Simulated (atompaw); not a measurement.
**Logarithmic derivatives: Au, PAW (atompaw)**

```json
{
 "Element": "Au",
 "Generator": "atompaw 4.2.0.5",
 "Type": "PAW",
 "Functional": "PBE",
 "Relativity": "scalar-relativistic",
 "Frozen core": "[Kr] 4d10 4f14",
 "Valence charge": "19",
 "Reference configuration": "5s2 5p6 5d10 6s0 6p0 (charge +1)",
 "Partial waves": "5s (bound): rc 1.65 bohr; 6s (bound, empty): rc 2.10 bohr; 5p (bound): rc 1.90 bohr; 6p (bound, empty): rc 1.70 bohr; 5d (bound): rc 2.10 bohr; 5d channel at 1.2 Ry: rc 2.10 bohr",
 "Local potential": "troulliermartins scheme with l = 3 at 0 Ry, radius 1.65 bohr",
 "Core correction": "smooth core density matched at 1.20 bohr",
 "Augmentation charge": "besselshape compensation charge, radius 1.70 bohr; PAW radius 2.10 bohr; waves and projectors: modrrkj vanderbiltortho"
}
```

The phase is arctan(r·u′/u) with u = r·R(r), unwrapped; energies in Ry, scanned from -11 to 5 Ry. A pole is an energy at which the radial function vanishes at the test radius. The pseudo phase is shifted by a multiple of π to meet the all-electron one at the reference energy, and phase errors are pseudo minus all-electron; the curves can meet again beyond the range given. Levels narrower than the energy grid can be missing from the lists of poles.

**Question.** For each channel, where are the poles, and over which energies does the pseudopotential scatter like the atom?

**Answer.**

```tsv
channel	radius (bohr)	reference energy (Ry)	poles, all-electron	poles, pseudo	unbroken range about the reference energy with phases within 0.05 rad	phase error 1 Ry above the reference energy (rad)
s	2.10	-0.97	-8.53, 3.76	-8.53, 3.73	the whole range	-0.000
p	2.10	-0.49	-4.82	-4.82, 2.70	below 2.6	+0.002
d	2.10	-1.13	-0.18	-0.72	-1.1 to -1.1	-0.209
```

Phases in the p channel:

| E (Ry) | all-electron | pseudo |
| --- | --- | --- |
| -11.00 | 1.412 | 1.412 |
| -10.52 | 1.407 | 1.408 |
| -10.04 | 1.402 | 1.402 |
| -9.56 | 1.396 | 1.397 |
| -9.08 | 1.389 | 1.390 |
| -8.60 | 1.382 | 1.382 |
| -8.12 | 1.373 | 1.373 |
| -7.64 | 1.361 | 1.362 |
| -7.16 | 1.347 | 1.347 |
| -6.68 | 1.326 | 1.327 |
| -6.20 | 1.292 | 1.292 |
| -5.72 | 1.208 | 1.209 |
| -5.24 | 0.297 | 0.300 |
| -4.76 | -1.602 | -1.602 |
| -4.28 | -1.716 | -1.716 |
| -3.80 | -1.763 | -1.763 |
| -3.32 | -1.797 | -1.796 |
| -2.84 | -1.828 | -1.828 |
| -2.36 | -1.862 | -1.862 |
| -1.88 | -1.903 | -1.903 |
| -1.40 | -1.955 | -1.955 |
| -0.92 | -2.026 | -2.026 |
| -0.44 | -2.132 | -2.132 |
| 0.04 | -2.305 | -2.305 |
| 0.52 | -2.614 | -2.612 |
| 1.00 | -3.140 | -3.132 |
| 1.48 | -3.721 | -3.709 |
| 1.96 | -4.095 | -4.085 |
| 2.44 | -4.302 | -4.301 |
| 2.92 | -4.425 | -7.542 |
| 3.40 | -4.505 | -7.631 |
| 3.88 | -4.561 | -7.689 |
| 4.36 | -4.604 | -7.732 |
| 4.84 | -4.637 | -7.764 |

Run time: the atompaw run behind this took 9.9 s of wall time on one thread (processor not recorded).
